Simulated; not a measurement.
One start relaxed at several levels (unnamed code in def2-TZVP with def2 ECPs; the program runs unrestricted): dimethyl telluride, multiplicity 3.

```xyz
9

C      1.5567    -0.0831     0.0283
Te     0.1016     0.6974    -1.2908
C     -1.5884     0.0987    -0.0206
H      2.0498    -0.9599    -0.4162
H      2.3752     0.6541     0.1932
H      1.0806    -0.3795     0.9765
H     -1.2277    -0.5665     0.7137
H     -2.3234    -0.4195    -0.6198
H     -2.0244     0.9583     0.4357
```
Charge 0, spin multiplicity 3.

Bonds are judged by distance (1.2 times the sum of covalent radii, 1.32 for bridging hydrogen, 1.5 where pieces are held stiffly; atoms across a flat four-ring of two O, N, S or halogen bridges, and doubly bridged s-block atoms, are not joined).

The multiplicity alone is fixed; the levels may sit in different spatial states.

| level | first stationary point | lowering from it (kcal/mol) | final structure | point group | C–Te bonds (Å) | C–H bonds (Å) | lowest mode (cm⁻¹) | rough cost (core-s, shared machine) |
|---|---|---|---|---|---|---|---|---|
| PBE | minimum of the loosely bound pieces | 0.0 | complex of CH3Te + CH3 (closest contact H···H 3.0 Å) | C1 | 2.154 | 1.086 to 1.099 | 26 | 700 |
| r2SCAN | minimum of the loosely bound pieces | 0.0 | complex of CH3Te + CH3 (closest contact H···H 2.7 Å) | C1 | 2.147 | 1.080 to 1.091 | 30 | 5000 |
| B3LYP (VWN5) | minimum of the loosely bound pieces | 0.0 | complex of CH3Te + CH3 (closest contact H···H 2.9 Å) | C1 | 2.162 | 1.080 to 1.090 | 24 | 3000 |
| PBE0 | minimum of the loosely bound pieces | 0.0 | complex of CH3Te + CH3 (closest contact H···H 2.7 Å) | C1 | 2.136 | 1.081 to 1.091 | 37 | 3000 |

At the end point <S²> = 2.01. Spin–orbit coupling is left out, which matters for heavy atoms. Which piece holds the spin is not read from the run. Distances between the pieces and their soft modes are only loosely converged.
PBE: At this level the state lies 61.6 kcal/mol above the end found at multiplicity 1.
r2SCAN: At this level the state lies 56.2 kcal/mol above the end found at multiplicity 1.
B3LYP (VWN5): At this level the state lies 55.8 kcal/mol above the end found at multiplicity 1.
PBE0: At this level the state lies 59.2 kcal/mol above the end found at multiplicity 1.
